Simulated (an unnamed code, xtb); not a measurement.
Species: NO2, charge 0, multiplicity 2. 
Geometry from a B3LYP-D3(BJ)/def2-TZVP (unnamed code) optimisation:
```
N
O 1 1.1906
O 1 1.1906 2 134.41
```
Charge 0, spin multiplicity 2.

Harmonic wavenumbers from GFN2-xTB (xtb, at its own minimum), cm⁻¹: 651, 1428, 1930.

Problem. Give the harmonic wavenumbers at B3LYP-D3(BJ)/def2-TZVP (unnamed code, finite differences of forces, unscaled).

Solution. 768, 1394, 1697 cm⁻¹. Zero-point energy 5.5 kcal/mol.

Problem. From these and the geometry, give the ideal-gas thermochemistry at 298.15 K and 1 atm (rigid rotor, harmonic oscillator).

Solution. Point group C2v, rotational symmetry number 2. Rotational constants 243.8, 13.11, 12.44 GHz. S(trans) 37.40, S(rot) 18.25, S(vib) 0.26, S(elec, spin only) 1.38, S 57.3 cal/(mol K). H(298) - H(0) 2.43 kcal/mol; G - E(el) -9.1 kcal/mol.
